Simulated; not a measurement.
A made-up structure of CH$_{3}$S$_{2}$Si (charge +1), singlet:

```xyz
7
angstrom
S 0.2073 3.9350 -1.1983
C -0.0727 -1.1198 0.3694
Si 0.5330 0.6377 0.3930
S -0.2010 1.8830 -1.0177
H 0.3009 -1.8233 1.1162
H 1.5042 1.1598 1.3710
H -0.9323 0.8126 -1.4771
```

It is relaxed with PBE-D4/def2-SVP and then PBE0-D4/def2-TZVP. Atoms count as bonded within 1.22 times the sum of their covalent radii (H–H: 0.88 Å). The end point is not checked to be a true minimum.

(1) Does its bonding change? (Judge from chemistry; the calculation decides.)

Answers

(1) By the calculation: Yes. Formed: C2–H7; broken: S4–H7.

Where it ends: The first stage lowers the energy by 5.05 eV in 24 steps. It ends as CH₃S₂Si ([CH2][SiH][S][S]), total charge +1:
```json
{"atom": "S1", "x (Å)": "0.3340", "y (Å)": "3.9899", "z (Å)": "-0.8099"}
{"atom": "C2", "x (Å)": "-0.0540", "y (Å)": "-0.6865", "z (Å)": "-0.0013"}
{"atom": "Si3", "x (Å)": "0.4873", "y (Å)": "0.9180", "z (Å)": "0.3569"}
{"atom": "S4", "x (Å)": "-0.2395", "y (Å)": "2.2125", "z (Å)": "-1.1662"}
{"atom": "H5", "x (Å)": "0.1735", "y (Å)": "-1.5523", "z (Å)": "0.6148"}
{"atom": "H6", "x (Å)": "1.2964", "y (Å)": "1.4880", "z (Å)": "1.4446"}
{"atom": "H7", "x (Å)": "-0.6583", "y (Å)": "-0.8847", "z (Å)": "-0.8824"}
```

Labels in which every atom is bracketed show which atoms are joined, not bond orders.

For scale, one of the runs: PBE0-D4/def2-TZVP relaxation, 160 basis functions, launched by `dft run in.yaml --threads 2 --pin off --events-out ev --progress --plain --max-ram 4352MiB`. The run took about 41 s on 2 CPU threads of an Arm Neoverse V1 (shared host).
